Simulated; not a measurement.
`[SnH3][CH2][SnH3]` + `B[SiH](F)Cl` → `B[SiH](Cl)[SnH3]` + `F[CH2][SnH3]` at 600 K and 1 bar (redistribution).

Calculated with an electronic-structure code (gas phase, PBE0-D4/def2-TZVP geometries, no zero-point term in ΔE). CCSD(T)/CBS adds triple-zeta CCSD(T) − MP2 to the extrapolated MP2 energy (def2 sets, frozen cores). Elements past krypton have def2 core potentials. For Sn outer-core shells are correlated without core-valence functions, which leaves a few kJ/mol of doubt a bond.

```
            species  CCSD(T)/CBS energy (Eh)  H − E (kJ/mol)  S (J/(mol·K))
`[SnH3][CH2][SnH3]`               -470.86997           242.3          484.4
      `B[SiH](F)Cl`               -875.32432           137.5          395.1
 `B[SiH](Cl)[SnH3]`               -991.28328           204.4          492.3
     `F[CH2][SnH3]`               -354.83026           177.3          388.5
```

H − E and S are ideal-gas, rigid-rotor, harmonic terms from PBE0-D4/def2-TZVP, for one conformer and one mirror image of each species. 1 Eh = 2625.50 kJ/mol, R = 8.31446 J/(mol·K).

By hand: ΔE, ΔH, ΔS and ΔG.

ΔE = (-991.28328) + (-354.83026) − (-470.86997) − (-875.32432) = 0.08075 Eh = 212.0 kJ/mol. Δ(H − E) = 204.4 + 177.3 − 242.3 − 137.5 = 1.9, so ΔH = 213.9 kJ/mol. ΔS = 492.3 + 388.5 − 484.4 − 395.1 = 1.3 J/(mol·K). ΔG = 213.9 − 600 × (1.3)/1000 = 213.1 kJ/mol.

By hand: the equilibrium constant, and the temperature at which ΔG would vanish if ΔH and ΔS stayed fixed.

log₁₀ K = −ΔG/(RT ln 10) = -18.6. ΔG = 0 at ΔH/ΔS = 164538 K, far beyond where these terms or the molecules hold.

The number of gas molecules stays the same, so ΔS is small and ΔH decides. A doubt of 5 kJ/mol in ΔE shifts log₁₀ K by 0.4 here. Other conformers and mirror images would add mixing entropy, several J/(mol·K) or more a flexible species. Modes under 60 cm⁻¹, often nearly free rotors, make the harmonic entropy too high. These are equilibria of isolated gas molecules and say nothing of rates. Largest T1 diagnostic: 0.013 (customary marks: 0.02 for closed shells, 0.045 for open ones).

Wall times of runs on species here (7 to 11 atoms): PBE0-D4/def2-TZVP relaxation (4 runs), 11 s to 3 min each; PBE0-D4/def2-TZVP vibrational analysis (4 runs), 65 s to 6.9 min each. They ran on 2 to 4 threads of Arm Neoverse V2 or Intel Xeon Platinum 8488C. The hosts were shared with other jobs. The program was a development build.
